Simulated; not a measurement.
**A geometry optimisation of C3H4BrNOSi with PBE-D3(BJ)/def2-SVP**

The starting geometry of this gas-phase singlet was optimised with GFN2-xTB; its bonds are those of `[SiH3]c1cnc(Br)o1`.

```yaml
atoms:
  - { symbol: C, position_ang: [-0.0188, -0.0678, 0.3038] }
  - { symbol: C, position_ang: [-0.0531, -1.4308, 0.3980] }
  - { symbol: C, position_ang: [1.6676, -0.9367, -0.6837] }
  - { symbol: Br, position_ang: [3.2446, -0.9575, -1.6466] }
  - { symbol: N, position_ang: [1.0282, -1.9650, -0.2371] }
  - { symbol: O, position_ang: [1.1086, 0.2419, -0.4028] }
  - { symbol: Si, position_ang: [-1.1062, 1.3425, 0.8968] }
  - { symbol: H, position_ang: [-2.2227, 0.7144, 1.5973] }
  - { symbol: H, position_ang: [-1.5473, 2.0953, -0.2763] }
  - { symbol: H, position_ang: [-0.3064, 2.1857, 1.7840] }
  - { symbol: H, position_ang: [-0.7760, -2.0590, 0.8740] }
```

Task: Predict what it relaxes into with PBE-D3(BJ)/def2-SVP.

Result: It keeps its bonds, and is `[SiH3]c1cnc(Br)o1`.

The energy falls by 0.13 eV over 7 steps:

```csv
step,E − E(last) (eV)
1,0.126
2,0.014
3,0.001
4,0.000
5,0.000
6,0.000
7,0.000
```

Final geometry (Å):

```xyz
11

C    -0.0017   -0.0558    0.2935
C    -0.0498   -1.4323    0.3923
C     1.7002   -0.9761   -0.6993
Br    3.2886   -0.9846   -1.6690
N     1.0400   -2.0024   -0.2443
O     1.1530    0.2358   -0.4264
Si   -1.0993    1.3408    0.8935
H    -2.2410    0.6885    1.6177
H    -1.6140    2.1484   -0.2642
H    -0.3461    2.2477    1.8251
H    -0.8114   -2.0469    0.8884
```

The end wasn't checked by frequencies. Run with an electronic-structure code, 9.9 s on 2 threads of Intel(R) Xeon(R) 6975P-C (Granite Rapids) (shared host).
